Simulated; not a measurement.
The numbers below are computed, except where a source is named.
Species: Ac LXXIX. Configuration: [Ne] 3s1 (the NIST ground configuration).

Level of theory: scalar-relativistic Kohn-Sham, r2SCAN, spin-polarised, spherical densities, finite nucleus; open shells are filled with parallel spins first (spin-orbit coupling, left out, can overturn this in heavy ions); meta-GGA in the generalised Kohn-Sham scheme; Fermi nuclear charge, rms radius 5.6697 fm (a radial shooting solver on a logarithmic mesh with Libxc functionals).

Energy parts (eV):
| part | energy |
|---|---|
| total | -467294.52 |
| kinetic | 570098.83 |
| electron-nucleus | -1062492.93 |
| Hartree | 29998.98 |
| exchange-correlation | -4899.40 |

Orbitals (lengths in bohr, moments of r in powers of bohr; <r^-3> diverges for s and p1/2):
| orbital | occ. | eigenvalue (eV) | <r^4> | <r^-3> |
|---|---|---|---|---|
| 1s up | 1 | -114856.0 | 2.325e-07 | - |
| 1s down | 1 | -114849.9 | 2.325e-07 | - |
| 2s up | 1 | -27132.88 | 0.00003035 | - |
| 2s down | 1 | -27127.22 | 0.00003030 | - |
| 2p up | 3 | -24004.15 | 0.00002613 | 42680 |
| 2p down | 3 | -23997.93 | 0.00002605 | 42690 |
| 3s up | 1 | -11171.18 | 0.0008065 | - |
| 3s down | 0 | -11088.62 | 0.0008106 | - |

The highest occupied level is 3s up at -11171.2 eV. Summed over all electrons, <r^2> = 0.05428 bohr^2, which gives a Langevin (diamagnetic) susceptibility term of -0.043 x 10^-6 cm^3/mol.

Cost: the calculation behind this took 0.07 s of wall time on one thread (processor not recorded).
